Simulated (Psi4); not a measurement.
C4H12N, charge +3, singlet, geometry from GFN2-xTB of the parent state (a state made from the parent by changing its charge); PBE0/def2-SV(P) (Psi4).

Here is a job for Psi4.
```
memory 2 GB

molecule mol {
3 1
C     2.321186    0.481455    0.316989
C     0.967562   -0.173224    0.518473
N     0.088494    0.087516   -0.657059
C    -1.254870   -0.563664   -0.609521
C    -2.153898    0.085567    0.425684
H     2.828376    0.084914   -0.559586
H     2.950054    0.282652    1.179697
H     2.229974    1.560384    0.216394
H     1.075751   -1.253644    0.628041
H     0.482293    0.223741    1.410043
H    -0.043770    1.104245   -0.741729
H     0.590695   -0.224389   -1.497488
H    -1.706774   -0.473691   -1.599251
H    -1.112234   -1.622576   -0.388108
H    -3.144595   -0.354526    0.358700
H    -1.794377   -0.073885    1.437710
H    -2.254733    1.153358    0.245243
}

set {
  basis def2-sv(p)
  reference rks
}

energy('pbe0')
print_variables()
```

Q: Write the output that Psi4 gives for this input, abridged.

A: 
```
   => Loading Basis Set <=

    Name: DEF2-SV(P)
    Role: ORBITAL
    Keyword: BASIS

         ---------------------------------------------------------
                                   SCF
               by Justin Turney, Rob Parrish, Andy Simmonett
                          and Daniel G. A. Smith
                              RKS Reference
         ---------------------------------------------------------

  ==> Geometry <==

    Molecular point group: c1
    Full point group: C1

    Geometry (in Angstrom), charge = 3, multiplicity = 1:

       Center              X                  Y                   Z               Mass
    ------------   -----------------  -----------------  -----------------  -----------------
         C            2.322530242489     0.486895633085     0.326250959064    12.000000000000
         C            0.968906242489    -0.167783366915     0.527734959064    12.000000000000
         N            0.089838242489     0.092956633085    -0.647797040936    14.003074004430
         C           -1.253525757511    -0.558223366915    -0.600259040936    12.000000000000
         C           -2.152553757511     0.091007633085     0.434945959064    12.000000000000
         H            2.829720242489     0.090354633085    -0.550324040936     1.007825032230
         H            2.951398242489     0.288092633085     1.188958959064     1.007825032230
         H            2.231318242489     1.565824633085     0.225655959064     1.007825032230
         H            1.077095242489    -1.248203366915     0.637302959064     1.007825032230
         H            0.483637242489     0.229181633085     1.419304959064     1.007825032230
         H           -0.042425757511     1.109685633085    -0.732467040936     1.007825032230
         H            0.592039242489    -0.218948366915    -1.488226040936     1.007825032230
         H           -1.705429757511    -0.468250366915    -1.589989040936     1.007825032230
         H           -1.110889757511    -1.617135366915    -0.378846040936     1.007825032230
         H           -3.143250757511    -0.349085366915     0.367961959064     1.007825032230
         H           -1.793032757511    -0.068444366915     1.446971959064     1.007825032230
         H           -2.253388757511     1.158798633085     0.254504959064     1.007825032230

  Running in c1 symmetry.

  Rotational constants: A =      0.40044  B =      0.07883  C =      0.07345 [cm^-1]
[...]
   @DF-RKS iter  10:  -212.24344173339421   -1.83991e-05   2.40843e-05 DIIS
   @DF-RKS iter  11:  -212.24345332540230   -1.15920e-05   1.80363e-05 DIIS
   @DF-RKS iter  12:  -212.24345894367929   -5.61828e-06   1.01016e-05 DIIS
   @DF-RKS iter  13:  -212.24346047536960   -1.53169e-06   1.82513e-06 DIIS
   @DF-RKS iter  14:  -212.24346048265730   -7.28770e-09   2.09519e-06 DIIS
   @DF-RKS iter  15:  -212.24346052113853   -3.84812e-08   5.85986e-07 DIIS
  Energy and wave function converged.

  ==> Post-Iterations <==

   Electrons on quadrature grid:
      Ntotal   =   39.9999865042 ; deviation = -1.350e-05

    Orbital Energies [Eh]
    ---------------------

    Doubly Occupied:

[...]
    Virtual:

[...]
    Final Occupation by Irrep:
              A
    DOCC [    20 ]
    NA   [    20 ]
    NB   [    20 ]

  @DF-RKS Final Energy:  -212.24346052113853

   => Energetics <=

    Nuclear Repulsion Energy =            200.8905841830976726
    One-Electron Energy =                -656.2004730395012757
    Two-Electron Energy =                 267.2005100345066921
    DFT Exchange-Correlation Energy =     -24.1340816992415839
    Empirical Dispersion Energy =           0.0000000000000000
    VV10 Nonlocal Energy =                  0.0000000000000000
    Total Energy =                       -212.2434605211385303

Computation Completed

Properties will be evaluated at   0.000000,   0.000000,   0.000000 [a0]

Properties computed using the SCF density matrix

 Multipole Moments:

 ------------------------------------------------------------------------------------
     Multipole            Electronic (a.u.)      Nuclear  (a.u.)        Total (a.u.)
 ------------------------------------------------------------------------------------

 L = 1.  Multiply by 2.5417464519 to convert [e a0] to [Debye]
 Dipole X            :          0.0152927            0.1092270            0.1245197
 Dipole Y            :         -0.2214635            0.4420943            0.2206308
 Dipole Z            :         -0.8690471            0.7526160           -0.1164311
 Magnitude           :                                                    0.2788177

 ------------------------------------------------------------------------------------

  Variable Map:
  ----------------------------------------------------------------------------
[...]
  Array Variable Map:
  ----------------------------------------------------------------------------
[...]
[...]
```
